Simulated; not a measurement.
Isoelectronic series with 9 electrons, all held in the configuration [He] 2s2 2p5, which need not be the ground one along the series. Calculated with a radial shooting solver on a logarithmic mesh with Libxc functionals: scalar-relativistic Kohn-Sham, BLYP, spin-unpolarised, spherical densities, point nucleus. Total energies (hartree) and orbital eigenvalues (eV):

| ion | E (hartree) | 2p | 2s | 1s |
|---|---|---|---|---|
| F | -99.83694 | -11.1209 | -29.7749 | -664.2264 |
| Cl8+ | -433.73281 | -377.6516 | -434.9823 | -2962.845 |
| Mn16+ | -1012.40191 | -1185.983 | -1288.535 | -7044.307 |
| As24+ | -1841.38396 | -2438.305 | -2600.368 | -12950.65 |
| Nb32+ | -2929.05800 | -4141.983 | -4390.380 | -20750.16 |
| In40+ | -4286.94686 | -6307.299 | -6687.091 | -30538.43 |
| La48+ | -5930.3699 | -8947.355 | -9529.498 | -42444.52 |
| Tb56+ | -7879.4499 | -12078.17 | -12970.18 | -56640.67 |
| Ta64+ | -10160.6689 | -15718.86 | -17080.19 | -73357.54 |
| Tl72+ | -12809.3436 | -19891.85 | -21956.90 | -92908.40 |
| Ac80+ | -15873.7610 | -24623.22 | -27737.31 | -115729.8 |
| Bk88+ | -19422.5532 | -29942.94 | -34621.91 | -142454.1 |
| Db96+ | -23559.1075 | -35885.26 | -42921.77 | -174052.0 |

Timing: 13 timed runs behind this took 0.02 to 0.04 s of wall time each (median 0.03 s), on one thread (processor not recorded).
